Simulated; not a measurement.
Values are calculated unless marked as measured or tabulated.
Initial-state core-level shifts of the astatine ion At2+ when its valence configuration changes from [Hg] 6p3. Level of theory: scalar-relativistic Kohn-Sham, PBE, spin-polarised, spherical densities, finite nucleus; open shells are filled with parallel spins first (spin-orbit coupling, left out, can overturn this in heavy ions); Fermi nuclear charge, rms radius 5.5391 fm (a radial shooting solver on a logarithmic mesh with Libxc functionals). Shifts are changes of the shell-averaged eigenvalues in eV (positive: less bound); the change of the density at the nucleus, which sets a Mossbauer isomer shift, is in e/bohr^3, on a base of 3.807e+06.

valence                          2p       4d       5s       5p  density at nucleus
[Xe] 4f14 5d10 6p5           -3.661   -3.689   -3.615   -3.559             -1016.8
[Xe] 4f12 5d10 6s2 6p5      -51.148  -44.802  -23.430  -19.959              +807.5
[Xe] 4f14 5d8 6s2 6p5       -15.182  -14.370  -12.893  -12.016              +226.3
[Xe] 4f12.5 5d9.5 6s2 6p5   -42.001  -37.143  -20.824  -17.997              +659.8
[Xe] 4f12 5d10 6s1.5 6p5.5  -51.999  -45.660  -24.265  -20.779              +515.1
[Xe] 4f14 5d10 6s1 6p4       -1.787   -1.805   -1.773   -1.745              -506.1
[Xe] 4f14 5d9.5 6s2 6p3.5    -3.780   -3.596   -3.260   -3.052               +55.8
[Xe] 4f14 5d9 6s2 6p4        -7.570   -7.190   -6.496   -6.072              +112.0
[Xe] 4f12 5d9 6s2 6p6       -59.103  -52.216  -29.942  -26.010              +930.3

Time and hardware: 10 timed runs behind this took 0.27 to 0.29 s of wall time each (median 0.29 s), on one thread (processor not recorded).
